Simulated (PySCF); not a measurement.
NMR parameters of (MeGaO)3 ring

(MeGaO)3 ring, C3H9Ga3O3, point group C1.

Bonds: Ga1-C2, Ga1-O3, Ga1-O9, O3-Ga4, Ga4-C5, Ga4-O6, O6-Ga7, Ga7-C8, Ga7-O9. C2 carries H10, H11, H12; C5 carries H13, H14, H15; C8 carries H16, H17, H18.

GIAO calculations in PySCF 2.14.0 with density-fitted response routines on the PBE0-D3(BJ)/def2-SVP structure: isolated species, non-relativistic, equivalent atoms averaged; basis pcSseg-1 (pcSseg-2 on Ga).

Q: Give the isotropic shieldings (ppm) with B3LYP, PBE, PBE0.

A: 
| atoms | environment | B3LYP | PBE | PBE0 |
| --- | --- | --- | --- | --- |
| Ga1/Ga4/Ga7 | Ga bonded to C, 2 O | 1364 | 1325 | 1392 |
| O3/O6/O9 | oxygen bonded to 2 Ga | 144.2 | 121.6 | 161.7 |
| C2/C5/C8 | carbon bonded to Ga, 3 H | 189.7 | 189.3 | 195.3 |
| H10/H11/H12/H13/H14/H15/H16/H17/H18 | hydrogen on a carbon bonded to Ga | 31.20 | 30.99 | 31.12 |
| HOMO–LUMO gap (eV) | – | 6.66 | 4.89 | 7.24 |

Q: And the chemical shifts, against references computed in the same way?

A: 
```tsv
atoms	nucleus, reference	B3LYP	PBE	PBE0
Ga1/Ga4/Ga7	71Ga, [Ga(H2O)6]3+	435	422	425
O3/O6/O9	17O, H2O	189.8	213.1	172.8
C2/C5/C8	13C, TMS	-10.4	-9.3	-10.9
H10/H11/H12/H13/H14/H15/H16/H17/H18	1H, TMS	0.18	0.20	0.15
```

Q: Which part of the shielding of Ga1/Ga4/Ga7 depends on the functional?

A: Diamagnetic: B3LYP 2648, PBE 2649, PBE0 2648 ppm; paramagnetic: B3LYP -1284, PBE -1324, PBE0 -1256 ppm. The diamagnetic part, set mainly by inner electrons, hardly moves; the paramagnetic part goes with low-lying magnetically allowed excitations and carries the spread.

Q: What couplings does PBE/pcJ-1 (pcSseg-1 on Ga) (without the spin–dipole term) give?

A: 1J(C2,H10) = 126.0, 2J(H10,H11) = -11.5 Hz (averaged over equivalent pairs; isotopes 13C, 1H).

Relativistic effects, spin–orbit coupling among them, are left out; they matter for Ga and for the light atoms bonded to it. Experimental scales use liquid or dissolved standards, which lie at an offset from isolated H2O (liquid H2O: subtract about 36 ppm).

Wall times with 18 atoms in the input: PBE/pcJ-1 Ga:pcSseg-1 indirect spin-spin coupling, 46 s; B3LYP/pcSseg-1 Ga:pcSseg-2 NMR shielding, 50 s; PBE/pcSseg-1 Ga:pcSseg-2 NMR shielding, 57 s; PBE0/pcSseg-1 Ga:pcSseg-2 NMR shielding, 67 s. They ran on 2 threads of Intel Xeon 6975P-C. This isn't a like-for-like benchmark. The hosts were shared, so the times are rough.
